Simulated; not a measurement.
The gradient vanishes at this geometry of LaCl2 (point group C2v).

```xyz
3

La     0.5827    -0.0594     0.6920
Cl     1.3973     0.4078    -1.7354
Cl    -1.9800    -0.3484     1.0434
```
Charge 0, spin multiplicity 2.

**Question.** Is this stationary point a minimum or a saddle point for B3LYP (VWN5)/def2-TZVP with def2 ECPs, unrestricted? Give the evidence from the Hessian.

**Answer.** Minimum. Harmonic wavenumbers (cm⁻¹): 63, 314, 319. No other multiplicity that converged ends lower. At this point <S²> = 0.75. Spin–orbit coupling is left out, which matters for heavy atoms.
